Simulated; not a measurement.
CH$_{3}$N$_{2}$S, charge -1, triplet, geometry from GFN2-xTB of the parent state (a state made from the parent by changing its charge; the spin is typed, not shown lowest) (a gas-phase anion, which may not be bound at this level); B3LYP/aug-cc-pVDZ.

Input for the program:
Input:
```yaml
crystal:
  periodic: [false, false, false]
  atoms:
    - {symbol: N, position_ang: [0.91593820, -1.01982025, 0.87564826]}
    - {symbol: C, position_ang: [0.03254071, -0.30981541, 0.26927437]}
    - {symbol: N, position_ang: [-1.30698194, -0.64004469, 0.52338340]}
    - {symbol: S, position_ang: [0.25125975, 1.00873979, -0.79375255]}
    - {symbol: H, position_ang: [1.85824927, -0.67763911, 0.69333554]}
    - {symbol: H, position_ang: [-1.41986191, -1.59427313, 0.84109213]}
    - {symbol: H, position_ang: [-1.91648140, -0.38997733, -0.24325456]}
basis:
  gaussian:
    orbitals: aug-cc-pVDZ
hamiltonian:
  xc: b3lyp
total_charge: -1
magnetization: {spin_polarized: false, initial_magnetization: 2}
```

Output, abridged:

```
Functional definition: B3LYP
1228 factors; their error is unknown
mean field evaluation 1: about -14894.4047 eV, gradient 5.2e1 eV
mean field evaluation 2: about -14853.8463 eV, gradient 1.3e2 eV
mean field evaluation 4: about -14895.9994 eV, gradient 3.3e1 eV
mean field evaluation 8: about -14900.5608 eV, gradient 5.6e-1 eV
mean field evaluation 16: about -14900.6245 eV, gradient 6.6e-2 eV
mean field evaluation 32: about -14894.4653 eV, gradient 5.2e1 eV
mean field evaluation 64: about -14900.1881 eV, gradient 3.7e0 eV
mean field evaluation 96: about -14897.6798 eV, gradient 2.9e1 eV
mean field evaluation 128: about -14899.5838 eV, gradient 5.9e0 eV
mean field -14900.62467662 eV, -547.5878568597 hartree, gradient 9.9e-6 eV, S^2 2.000000; 12 other end points of the search recorded, 0 dependent functions left out
reference -14900.62486191 eV, -547.5878636690 hartree; 21, 19 occupied and 102, 104 virtual orbitals, 1228 factors
Total energy: -14900.62486191 eV, -547.5878636690 hartree
```
